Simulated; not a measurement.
Pd, configuration [Kr] 4d9 5p1 (not the ground configuration). Calculated with a radial shooting solver on a logarithmic mesh with Libxc functionals: Dirac Kohn-Sham, BLYP, spin-unpolarised, spherical densities, finite nucleus; open shells are shared between the two j in proportion to 2j + 1; Fermi nuclear charge, rms radius 4.5318 fm.

Normalised radial functions P(r) = r R(r) (large component), r in bohr:

```
   r/bohr * 4p3/2, o 4d5/2, + 5p3/2 (the largest magnitude, 1.11, reaches the edge; | marks zero, & curves that meet)
 0.003188                             &
 0.003711                             &
  0.00432                             &
  0.00503                             &
 0.005902                             &
 0.006871                             &
 0.007999                             &*
 0.009313                             &*
  0.01084                             &*
  0.01262                             &*
  0.01469                             & *
  0.01724                             & *
  0.02007                             o+ *
  0.02337                             o+  *
   0.0272                             o+  *
  0.03167                             o+   *
  0.03687                             |&    *
  0.04292                             |&     *
  0.05037                             |&      *
  0.05864                             | &      *
  0.06826                             | &      *
  0.07947                             | +o     *
  0.09251                             |+  o   *
   0.1077                             |+   o*
   0.1254                             |+  *  o
   0.1471                             &       o
   0.1713                        *   +|        o
   0.1994                    *      + |         o
   0.2321                *          + |         o
   0.2703               *          +  |         o
   0.3146               *           + |       o
   0.3663                   *       + |    o
   0.4298                         *   +o
   0.5004                          o  |+  *
   0.5825                    o        |  +         *
   0.6781                o            |   +               *
   0.7895            o                |   +                    *
   0.9191         o                   |   +                      *
     1.07        o                    |  +                     *
    1.256         o                   |+                   *
    1.462          o                + |               *
    1.702             o           +   |          *
    1.981                o     +      |      *
    2.306                  o +        |   *
    2.685                   + o       | *
    3.126                  +    o     |*
    3.668                 +       o   *
     4.27                  +        o *
    4.971                   +        o*
    5.787                    +       o*
    6.737                      +      &
    7.843                        +    &
     9.13                         +   &
    10.71                           + &
    12.47                            +&
    14.52                            +&
    16.91                             &
```

4p3/2: eigenvalue -54.772 eV, 2 radial nodes at r = 0.145, 0.462 bohr, <r> = 1.05 bohr, 90 % of the charge inside 1.56 bohr. 4d5/2: eigenvalue -8.187 eV, 1 radial node at r = 0.449 bohr, <r> = 1.49 bohr, 90 % of the charge inside 2.44 bohr. 5p3/2: eigenvalue -1.629 eV, 3 radial nodes at r = 0.144, 0.451, 1.31 bohr, <r> = 4.80 bohr, 90 % of the charge inside 7.62 bohr.

Time and hardware: the run behind this took 0.15 s (wall time) on one thread (processor not recorded).
